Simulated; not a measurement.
Reactions of BH5OSi (`B[SiH2]O`).

Calculated with an electronic-structure code (gas phase, PBE0-D4/def2-TZVP geometries, no zero-point term in ΔE). CCSD(T)/CBS is the MP2 limit (def2-TZVPP, def2-QZVPP) plus CCSD(T) − MP2 in def2-TZVPP, frozen cores. This one scheme is used for every species. Double bonds are as drawn, so ΔE can hold a change between cis and trans. DFT in def2-TZVPP. def2 core potentials past Kr. For In, Sb, Se, Sn outer-core shells are correlated without core-valence functions, which leaves a few kJ/mol of doubt a bond. Scalar relativity is left out up to krypton. Each species was taken in one conformer, which may not be the lowest.

```tsv
reaction	CCSD(T)/CBS(def2) (eV)
`B[SiH2]O` + `CCO` → `B[SiH2]OCC` + H₂O	?
`B[SiH2]O` + `N[SiH](O)O` → `O[SiH2]N[SiH](O)O` + BH₃	?
`B[SiH2]O` + `[SiH3]B[CH2][InH2]` → `B[SiH2][CH2][InH2]` + `OB[SiH3]`	0.07
`B[SiH2]O` + `[SiH3]C[O][SbH2]` → `B[SiH2]OC[SiH3]` + `[OH][SbH2]`	-0.03
`B[SiH2]O` + `C/N=C/[SeH]` → `BC/N=C/[SeH]` + `O[SiH3]`	-0.29
`B[SiH2]O` + `COC(O)C=O` → `B[SiH](O)C=O` + `COCO`	0.05
`B[SiH2]O` + `O=C=[N][SnH2][Cl]` → `O[SiH2][SnH2][Cl]` + `BN=C=O`	-1.20
`B[SiH2]O` + `BC(=C)C` → `B[SiH2]C` + `BC(=C)O`	1.11
`B[SiH2]O` + `[CH3][Zn][F]` → `[BH2][Zn][F]` + `C[SiH2]O`	?
`B[SiH2]O` → `BO[SiH3]`	-1.72
```

(1) Fill in the missing values. (An estimate is asked.)

Largest T1 diagnostic: 0.017, for `BN=C=O`.

Answers

(1) The calculation gave: `B[SiH2]O` + `CCO` → `B[SiH2]OCC` + H₂O: -0.08 eV; `B[SiH2]O` + `N[SiH](O)O` → `O[SiH2]N[SiH](O)O` + BH₃: -1.10 eV; `B[SiH2]O` + `[CH3][Zn][F]` → `[BH2][Zn][F]` + `C[SiH2]O`: -0.31 eV.

Wall-clock times of runs on species here (3 to 14 atoms): PBE0-D4/def2-TZVPP single point (29 runs), 0.2 to 15 s each on 2 to 4 threads, plus one NVIDIA H100 GPU for one of the runs; PBE0-D4/def2-TZVP vibrational analysis (20 runs), 0.8 s to 6.5 min each on 2 to 4 threads. They ran on various AMD EPYC, Arm Neoverse and Intel Xeon processors (where recorded). Some hosts and some GPUs were shared, so the times are rough. The program was a development build.
